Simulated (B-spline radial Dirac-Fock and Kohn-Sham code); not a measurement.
## Auger decay of the 4s hole in Lr⁴⁺

System: the Lr⁴⁺ ion, [Rn] 5f13.

Input of the calculation (task.json; shells as n, l, electrons):

```json
{"items": [{
  "Z": 103,
  "q": 4,
  "cfg": [[1, 0, 2], [2, 0, 2], [2, 1, 6], [3, 0, 2], [3, 1, 6], [3, 2, 10], [4, 0, 2], [4, 1, 6], [4, 2, 10], [4, 3, 14], [5, 0, 2], [5, 1, 6], [5, 2, 10], [5, 3, 13], [6, 0, 2], [6, 1, 6]],
  "A": 266,
  "rrms": 5.9465,
  "do": ["binding", "quiet", "decay"],
  "holes": ["K", "L1", "L2", "L3", "M1", "M2", "M3", "M4", "M5", "N1", "N2", "N3", "N4", "N5", "N6", "N7"]
}]}
```

Command: `python xray_run.py task.json out`

Level of theory: independent-particle radiative and Coulomb Auger rates from relativistic LDA hole-state orbitals, with Dirac-Fock energies; a B-spline atomic structure program. Kinetic energies are configuration averages from the vacuum level; the two-hole energies are estimated from single-hole states.

```
transition  kinetic energy (eV)  width (meV)  share (%)
   N1-N3O1                57.33          747        5.6
   N1-N2O6                127.8         1220        9.2
   N1-N2O7                130.9         1330       10.0
   N1-N3O2                148.1          956        7.2
   N1-N3O3                267.9          639        4.8
   N1-N3O4                402.4          509        3.8
   N1-N3O5                420.5          628        4.7
   N1-N5O1                466.0          479        3.6
   N1-N6O1                    –          420        3.1
   N1-N7O1                    –          539        4.0
```

A dash stands for an energy that rests on an unreliable hole state.

Coster-Kronig rates are the weakest part of this model and often come out 1.5 to 2.5 times too large. The listed channels hold 56 % of the non-radiative rate. Summed by principal shells, of 13.3 eV in all: NNO 75.6 %, NNP 10.8 %, NNN 8.6 %, NOO 4.3 %, NOP 0.7 %.
